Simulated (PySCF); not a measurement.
Does the answer move with the share of exact exchange?

Species: C5H5B.
SMILES: `BC#CC#CC`

PySCF, def2-SVPD basis, density fitting, gas phase, PBE0-D3(BJ)/def2-SVP geometry; singlet excitations by full TDDFT with frozen cores, triplets by Tamm–Dancoff TDDFT and ionisation energies by ΔSCF, from the lowest of the holes tried. One functional is left out:

```tsv
functional	exact exchange (%)	HOMO energy (eV)	LUMO energy (eV)	lowest singlet excitation (eV)	lowest triplet excitation (eV)	dipole moment (D)	mean polarisability (au)	vertical ionisation energy (eV)
LDA	0	-6.14	-3.64	2.57	2.39	3.564	98.8	8.92
PBE	0	-5.99	-3.39	2.65	2.42	3.461	97.3	8.74
PBE0	25	-7.05	-2.56	2.90	2.64	3.161	92.1	8.93
BHandHLYP	50	-7.97	-1.55	3.06	2.85	2.884	88.2	8.90
```

Q: Predict the row of B3LYP (20 % exact exchange) by straight lines through the other rows, and check it.

A: 
| property | line | computed | computed − line | PBE0 (25 %), for comparison |
| --- | --- | --- | --- | --- |
| HOMO energy (eV) | -6.84 | -6.84 | 0.00 | -7.05 |
| LUMO energy (eV) | -2.74 | -2.72 | +0.02 | -2.56 |
| lowest singlet excitation (eV) | 2.81 | 2.86 | +0.05 | 2.90 |
| lowest triplet excitation (eV) | 2.59 | 2.64 | +0.05 | 2.64 |
| dipole moment (D) | 3.252 | 3.169 | -0.083 | 3.161 |
| mean polarisability (au) | 93.8 | 93.2 | -0.6 | 92.1 |
| vertical ionisation energy (eV) | 8.87 | 8.92 | +0.05 | 8.93 |

Wall times with 11 atoms in the input: TDDFT LDA/def2-SVPD, 28 s; TDDFT PBE0/def2-SVPD, 33 s; TDDFT B3LYP/def2-SVPD, 35 s; TDDFT BHandHLYP/def2-SVPD, 37 s; TDDFT PBE/def2-SVPD, 41 s. They ran on one thread of Intel Xeon 6975P-C. Each time covers all that its run computed. The hosts were shared, so the times are rough.
